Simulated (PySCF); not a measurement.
Al2(mu-Cl)2(Cl)4 (Al₂Cl₆), SMILES [Cl][Al]([Cl])[Cl].[Cl][Al]([Cl])[Cl] (of the two monomers; the molecule is their bridged dimer), neutral, multiplicity 1. Atoms are numbered in the order given.

```xyz
8

Al     0.0000     0.0000     1.6104
Al     0.0000     0.0000    -1.6104
Cl    -1.6312     0.0000     0.0000
Cl     0.0000     1.8335     2.6103
Cl     0.0000    -1.8335     2.6103
Cl     1.6312     0.0000     0.0000
Cl     0.0000     1.8335    -2.6103
Cl     0.0000    -1.8335    -2.6103
```

Geometry optimised at B3LYP-D3(BJ)/def2-SVP. The isomer is the one that the SMILES or the coordinates give; other isomers of the formula were not compared.

Method: PySCF 2.14.0 with B3LYP-D3(BJ)/def2-SVP.

Frequencies are harmonic and unscaled.

```csv
mode,ν (cm⁻¹),IR (km/mol),moving atoms (share of kinetic energy)
1,15,0.5,Cl 100 %
2,64,0.0,Cl 100 %
3,93,0.0,Cl 96 %
4,115,0.0,"Cl 77 %, Al 23 %"
5,116,0.0,Cl 100 %
6,129,11.1,"Cl 86 %, Al 14 %"
7,139,17.9,"Cl 88 %, Al 12 %"
8,163,0.0,"Cl 54 %, Al 46 %"
9,172,8.2,"Cl 89 %, Al 11 %"
10,217,0.0,"Cl 71 %, Al 29 %"
11,273,0.0,"Cl 57 %, Al 43 %"
12,315,76.1,"Cl 87 %, Al 13 %"
13,333,0.0,Cl 96 %
14,428,142.1,"Al 66 %, Cl 34 %"
15,487,345.4,"Al 54 %, Cl 46 %"
16,528,0.0,"Al 63 %, Cl 37 %"
17,629,0.0,"Al 68 %, Cl 32 %"
18,638,285.2,"Al 69 %, Cl 31 %"
```
